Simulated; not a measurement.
Consider the ligand exchange at the Si–S bond: `CS[SiH](C)S` + `O[SiH3]` → `C[SiH](S)O[SiH3]` + CH₃SH.

Calculated with an electronic-structure code (gas phase, PBE0-D4/def2-TZVP geometries, no zero-point term in ΔE). CCSD(T)/CBS is the MP2 limit (def2-TZVPP, def2-QZVPP) plus CCSD(T) − MP2 in def2-TZVPP, frozen cores. This one scheme is used for every species. DFT in def2-TZVPP. Each species was taken in one conformer, which may not be the lowest.

Question: Is it downhill or uphill in electronic energy at CCSD(T)/CBS, and by how much? (Estimate.)

Answer: the program gave: Downhill: ΔE = -0.57 eV.

Question: What do these levels give: PBE-D4, r2SCAN-D4, ωB97M-V, B2PLYP, PBE, MP2/def2-TZVPP, SCS-MP2/def2-TZVPP, CCSD(T)/def2-TZVPP, HF/def2-QZVPP, HF/CBS(def2), MP2/CBS(def2), CCSD/CBS(def2)? (An estimate is asked.)

Answer: the program gave: PBE-D4 -0.41, r2SCAN-D4 -0.54, ωB97M-V -0.58, B2PLYP -0.62, PBE -0.43, MP2/def2-TZVPP -0.54, SCS-MP2/def2-TZVPP -0.62, CCSD(T)/def2-TZVPP -0.60, HF/def2-QZVPP -0.84, HF/CBS(def2) -0.85, MP2/CBS(def2) -0.51, CCSD/CBS(def2) -0.61 eV.

Largest T1 diagnostic among the species: 0.011.

In def2-TZVPP, CCSD(T) changes the Hartree–Fock value by +0.22 eV (the triples alone add +0.05 eV) and MP2 changes it by +0.28 eV. The D4 term adds +0.03 eV with B3LYP and +0.02 eV with PBE0; it sums over pairs of atoms, weighted by their polarisabilities, and B3LYP, whose exchange is more repulsive, gets the larger term.

B3LYP here is the variant with VWN-RPA as its local correlation; programs differ in this.

Wall times of runs on species here (6 to 13 atoms): PBE-D4/def2-TZVPP single point (4 runs), 0.4 to 4.2 s each; r2SCAN-D4/def2-TZVPP single point (4 runs), 0.65 to 8.5 s each; PBE0-D4/def2-TZVP vibrational analysis (3 runs), 7.5 s to 4 min each; CCSD(T)/def2-TZVPP single point (4 runs), 1.4 s to 6.6 min each. They ran on 2 to 4 threads of Arm Neoverse V1 or Intel Xeon 6975P-C (where recorded). Some hosts were shared, and the program was a development build.
